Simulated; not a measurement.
CH$_{6}$AlAsS. Charge 0, multiplicity 1. The bonds changed during the relaxation, so this is another structure than the one it started from.

Cartesian coordinates in Å:
```
C -1.404 -0.374 1.003
As 0.565 -0.291 1.140
Al 1.066 -0.453 -1.255
S 0.687 1.675 -0.143
H -1.765 -0.245 -0.017
H -1.687 -1.371 1.348
H -1.854 0.368 1.661
H 2.592 -0.539 -1.672
H -0.173 -0.711 -2.211
H 1.973 1.941 0.145
```

(1) List the harmonic frequencies (cm⁻¹, unscaled) at PBE0-D4/def2-TZVP. (Best estimate.)

(2) Is this a minimum?

(3) Give the ideal-gas thermochemistry at 298.15 K and 1 bar (rigid rotor, harmonic oscillator; point group C1, symmetry number 1).

(4) And at 400, 500, 600, 800 and 1000 K?

Answers

(1) The calculation gave: 126, 158, 168, 231, 316, 341, 380, 422, 532, 568, 584, 682, 728, 858, 867, 1279, 1448, 1460, 1912, 1930, 2709, 3056, 3147, 3163.

(2) Yes, all 24 modes are real.

(3) Zero-point energy 161.9 kJ/mol; H(298) − E = 184.3 kJ/mol; entropy 357.7 J/(mol·K), of which translation 171.5, rotation 115.3, vibration 70.9; G(298) − E = 77.6 kJ/mol.

(4) 
| T (K) | H − E (kJ/mol) | S (J/mol/K) | G − E (kJ/mol) |
| --- | --- | --- | --- |
| 400 | 197.2 | 394.9 | 39.2 |
| 500 | 211.4 | 426.5 | -1.9 |
| 600 | 226.8 | 454.6 | -45.9 |
| 800 | 260.4 | 502.8 | -141.8 |
| 1000 | 296.8 | 543.4 | -246.6 |

Wall-clock times of runs on this molecule (10 atoms): PBE0-D4/def2-TZVP relaxation, 29 s; PBE0-D4/def2-TZVP vibrational analysis, 3 min. They ran on 4 threads of Arm Neoverse V2. The hosts were shared, so the times are rough. The program was a development build.
